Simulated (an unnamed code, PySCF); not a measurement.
Lewis adduct: BFH2 (SMILES BF) (first 4 atoms) with NH3 (SMILES N); geometry from B3LYP-D3(BJ)/def2-TZVP.
(charge 0, multiplicity 1):
```xyz
8

B     -0.12648    -0.37308     1.43734
F      0.93690     0.37918     0.92207
H     -1.22101     0.09350     1.20950
H     -0.02571    -1.56617     1.25309
N      0.05793    -0.19655     3.09406
H      0.00768     0.78687     3.34807
H      0.96514    -0.55220     3.38493
H     -0.66639    -0.70057     3.59765
```

Basis-set superposition error: the interaction energy with monomers in their own basis, and in the dimer's basis (counterpoise).

Programs: the unnamed code with Gaussian orbitals; PySCF for 6-31G* rows. Each number belongs to the level named beside it.

| level | uncorrected (kcal/mol) | counterpoise (kcal/mol) | difference |
|---|---|---|---|
| HF/aug-cc-pVDZ | -32.92 | -31.52 | 1.41 |
| r2SCAN/def2-TZVPPD | -39.88 | -39.62 | 0.26 |
| B3LYP/def2-TZVPPD | -34.92 | -34.65 | 0.27 |
| PBE0/def2-TZVPPD | -39.92 | -39.67 | 0.25 |
| BHLYP/def2-TZVPPD | -37.81 | -37.61 | 0.20 |
| B2PLYP/def2-TZVPPD | -36.31 | -35.65 | 0.66 |
| MP2/6-31G* | -41.04 | -33.64 | 7.40 |
| SCS-MP2/aug-cc-pVDZ | -35.90 | -32.23 | 3.66 |
| SCS-MP2/aug-cc-pVTZ | -36.79 | -35.25 | 1.55 |
| CCSD(T)/aug-cc-pVDZ | -36.61 | -32.94 | 3.67 |

The error is largest for MP2/6-31G* (7.40 kcal/mol) and smallest for BHLYP/def2-TZVPPD (0.20 kcal/mol).
